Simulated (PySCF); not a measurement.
## Dipole response of At⁻ (astatine, charge -1)

[Rn], closed-shell 1S. Computed with PySCF 2.14 in aug-cc-pwCVTZ-DK3 (11s10p8d5f1g, 125 functions), with scalar relativity by spin-free X2C-1e. Coupled (time-dependent) response in atomic units; α is the mean over directions.

```json
{"method": "r2SCANh", "mean α (bohr³)": "76.14", "C₆ (like pair)": "1286", "S(−4)": "1246"}
```

S(−4) is the Cauchy moment in α(ω) = α(0) + S(−4) ω² + …

α(iu) at r2SCANh:

```json
{"u (hartree)": "0", "α(iu) (bohr³)": "76.14"}
{"u (hartree)": "0.0500", "α(iu) (bohr³)": "73.20"}
{"u (hartree)": "0.100", "α(iu) (bohr³)": "66.07"}
{"u (hartree)": "0.200", "α(iu) (bohr³)": "49.59"}
{"u (hartree)": "0.300", "α(iu) (bohr³)": "36.65"}
{"u (hartree)": "0.500", "α(iu) (bohr³)": "21.49"}
{"u (hartree)": "0.750", "α(iu) (bohr³)": "12.83"}
{"u (hartree)": "1.00", "α(iu) (bohr³)": "8.664"}
{"u (hartree)": "1.50", "α(iu) (bohr³)": "4.925"}
{"u (hartree)": "2.00", "α(iu) (bohr³)": "3.292"}
{"u (hartree)": "3.00", "α(iu) (bohr³)": "1.840"}
{"u (hartree)": "5.00", "α(iu) (bohr³)": "0.8356"}
```

A single London oscillator, α(iu) = α/(1 + u²/ω²), gives C₆ = (3/4) ω α². Matching the computed C₆ needs ω = 4 × 1286 / (3 × 76.14²) = 0.296 hartree.

For an ion, C₆ is the dispersion term alone; charge-induced terms of lower order in 1/R come first.

Spin-orbit coupling, which splits the p, d and f shells strongly at this Z, is absent.
